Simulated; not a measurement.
Gas-phase electronic energies from the program, PBE0-D4/def2-TZVP geometries. CBS: MP2 limit from def2 TZ/QZ plus the TZ coupled-cluster correction, frozen cores. DFT in def2-TZVPP. Elements past krypton have def2 core potentials. For Se, Te outer-core shells are correlated without core-valence functions, which leaves a few kJ/mol of doubt a bond. Scalar relativity is left out up to krypton. One conformer a species, not always the lowest.

Reaction (ligand exchange at the Si–N bond): `[SiH3]NC(Cl)=[Se]` + `OB(O)[TeH]` → `OB(O)[Te][SiH3]` + `NC(Cl)=[Se]`

`[SiH3]NC(Cl)=[Se]`:

```xyz
9

Si    0.395    0.642   -1.085
N    -0.289    0.279    0.504
C    -0.365   -0.906    1.124
Cl    0.328   -2.173    0.149
Se   -1.065   -1.217    2.725
H     1.839    0.321   -1.122
H     0.182    2.105   -1.202
H    -0.336   -0.078   -2.150
H    -0.688    1.026    1.058
```

`OB(O)[TeH]`:

```xyz
7

O    -0.226   -0.610    1.288
B     0.333   -0.288    0.100
O     1.501   -0.899   -0.212
Te   -0.576    1.160   -1.296
H    -1.050   -0.159    1.475
H     1.884   -0.659   -1.056
H    -1.866    1.455   -0.299
```

`OB(O)[Te][SiH3]`:

Z-matrix (Å, degrees):
```
Si
Te 1 2.486
H 1 1.483 2 109.8
H 1 1.495 2 109.1 3 118.4
H 1 1.484 2 112.7 3 -122.1
B 2 2.197 1 95.6 3 -140.2
O 6 1.353 2 114.2 1 -173.1
O 6 1.355 2 125.5 1 7.7
H 7 0.963 6 112.1 2 -178.2
H 8 0.962 6 114.5 2 2.1
```

`NC(Cl)=[Se]`:

```xyz
6

N    -0.239   -0.668    0.316
C     0.206    0.458   -0.238
Cl   -0.937    1.751   -0.040
Se    1.759    0.656   -1.079
H    -1.131   -0.710    0.779
H     0.342   -1.487    0.263
```

Task: Is it downhill or uphill in electronic energy at CCSD(T)/CBS, and by how much? (Best estimate.)

Result: Computed: Downhill: ΔE = -0.20 eV.

Task: What do these levels give: PBE-D4, PBE0-D4, BHLYP-D4, ωB97X-V, PBE-QIDH, PBE0, LC-ωPBE, MP2/def2-SVP, CCSD(T)/def2-SVP, HF/def2-TZVPP, CCSD/def2-TZVPP, HF/CBS(def2)? (Estimate.)

Result: The calculation gave: PBE-D4 -0.31, PBE0-D4 -0.31, BHLYP-D4 -0.20, ωB97X-V -0.21, PBE-QIDH -0.26, PBE0 -0.32, LC-ωPBE -0.26, MP2/def2-SVP -0.20, CCSD(T)/def2-SVP -0.19, HF/def2-TZVPP -0.15, CCSD/def2-TZVPP -0.15, HF/CBS(def2) -0.14 eV.

Task: What do rigid-rotor, harmonic-oscillator terms from PBE0-D4/def2-TZVP frequencies (298.15 K, 1 bar) make of the CCSD(T)/CBS value? (Estimate.)

Result: The calculation gave: ΔZPE = +0.09 eV, ΔH = -0.10 eV, ΔS = 4 J/(mol·K), ΔG = -0.12 eV. Modes under 50 cm⁻¹ make the entropy rough.

Largest T1 diagnostic among the species: 0.016.

Leaving LDA and LC-ωPBE aside and taking each functional with its dispersion term where it has one, the values, not all of them listed here, spread over 0.15 eV, from HSE06-D4 to CAM-B3LYP-D4.

Wall times of runs on species here (6 to 10 atoms): PBE-D4/def2-TZVPP single point (4 runs), 2.2 to 3.6 s each on 2 to 4 threads; HSE06-D4/def2-TZVPP single point, 2.8 s on 2 threads; BHLYP-D4/def2-TZVPP single point (4 runs), 3.1 to 4 s each on 2 to 4 threads; CCSD(T)/def2-SVP single point (4 runs), 4.1 to 8 s each on 2 to 4 threads; PBE0-D4/def2-TZVP relaxation (4 runs), 26 to 55 s each on 2 to 4 threads; CCSD(T)/def2-TZVPP single point (4 runs), 62 s to 4.8 min each on 2 to 4 threads. They ran on AMD EPYC 7B13 or Arm Neoverse V1 (where recorded). Some hosts were shared with other jobs. The program was a development build.
